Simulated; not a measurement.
Reactions of `O[SiH2]C#C[SiH3]`.

Program: an electronic-structure code. Geometries: PBE0-D4/def2-TZVP. ΔE: electronic, gas phase. CBS: MP2 limit from def2 TZ/QZ plus the TZ coupled-cluster correction, frozen cores. This one scheme is used for every species. DFT in def2-TZVPP. Each species was taken in one conformer, which may not be the lowest.

```tsv
reaction	PBE-D4 (kJ/mol)	CCSD/CBS(def2) (kJ/mol)	PBE0-D4 (kJ/mol)	HF/CBS(def2) (kJ/mol)
`O[SiH2]C#C[SiH3]` + `C=CCF` → `FC/C=C/[SiH3]` + `C#C[SiH2]O`	33	34	33	39
`O[SiH2]C#C[SiH3]` + H₂S → `[SiH3]C#CS` + `O[SiH3]`	67	85	72	87
`O[SiH2]C#C[SiH3]` + `COCF` → `O[SiH2]OCF` + `CC#C[SiH3]`	-126	-133	-131	-137
`O[SiH2]C#C[SiH3]` + `OB[SiH3]` → `[SiH3]BO[SiH3]` + `C#C[SiH2]O`	-31	-48	-36	-61
`O[SiH2]C#C[SiH3]` + `N[SiH3]` → `O[SiH2]N[SiH3]` + `C#C[SiH3]`	-29	-37	-31	-37
`O[SiH2]C#C[SiH3]` + `C=CF` → `C=C(F)[SiH2]O` + `C#C[SiH3]`	42	44	44	50
```

(1) Give the CCSD(T)/CBS values in the same order. (Estimate.)

Largest T1 diagnostic: 0.014, for `OB[SiH3]`.

Results:

(1) The calculation gave: 34, 84, -131, -45, -36, 43 kJ/mol.

Wall-clock times of runs on species here: PBE0-D4/def2-TZVP vibrational analysis (14 runs), 2.9 s to 3.1 min each. They ran on 2 to 4 threads of various AMD EPYC and Arm Neoverse processors (where recorded). Some shared hosts; development build.
